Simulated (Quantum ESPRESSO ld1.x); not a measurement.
The californium ion Cf17+, 81 electrons, occupied as [Hg] 5f1. Method: scalar-relativistic Kohn-Sham, revPBE, spin-unpolarised, spherical densities, point nucleus; computed with ld1.x of Quantum ESPRESSO 7.5.

Unscreened Slater integrals over Kohn-Sham orbitals (cm^-1). Empty in this configuration: 6p.

| integral | value |
|---|---|
| F0(5f,5f) | 231560 |
| F2(5f,5f) | 121080 |
| F4(5f,5f) | 81951 |
| F6(5f,5f) | 61387 |
| F0(5f,6s) | 198370 |
| G3(5f,6s) | 51057 |
| F0(5f,5d) | 248240 |
| F2(5f,5d) | 128120 |
| F4(5f,5d) | 86401 |
| G1(5f,5d) | 158510 |
| G3(5f,5d) | 100530 |
| G5(5f,5d) | 72867 |
| F0(5f,5p) | 258770 |
| F2(5f,5p) | 128370 |
| G2(5f,5p) | 115030 |
| G4(5f,5p) | 79459 |
| F0(5f,6p) | 182650 |
| F2(5f,6p) | 80710 |
| G2(5f,6p) | 37677 |
| G4(5f,6p) | 31469 |
| F0(6s,6s) | 180420 |
| F0(6s,5d) | 207170 |
| G2(6s,5d) | 36501 |
| F0(6s,5p) | 212420 |
| G1(6s,5p) | 22318 |
| F0(6s,6p) | 169250 |
| G1(6s,6p) | 107800 |
| F0(5d,5d) | 270190 |
| F2(5d,5d) | 143980 |
| F4(5d,5d) | 99095 |
| F0(5d,5p) | 284580 |
| F2(5d,5p) | 150410 |
| G1(5d,5p) | 188770 |
| G3(5d,5p) | 119940 |
| F0(5d,6p) | 189420 |
| F2(5d,6p) | 73706 |
| G1(5d,6p) | 21195 |
| G3(5d,6p) | 21583 |
| F0(5p,5p) | 302460 |
| F2(5p,5p) | 163310 |
| F0(5p,6p) | 193640 |
| F2(5p,6p) | 67977 |
| G0(5p,6p) | 12696 |
| G2(5p,6p) | 17788 |
| F0(6p,6p) | 160680 |
| F2(6p,6p) | 88063 |

Derived for the open shells (J is the average intra-shell exchange parameter used in DFT+U). 5f: F4/F2 = 0.677, F6/F2 = 0.507, J = (286 F2 + 195 F4 + 250 F6)/6435 = 10250 cm^-1.

The calculation behind this took 0.92 s on one thread of Intel Xeon at 2.6 GHz. The host was shared, so the time is rough.
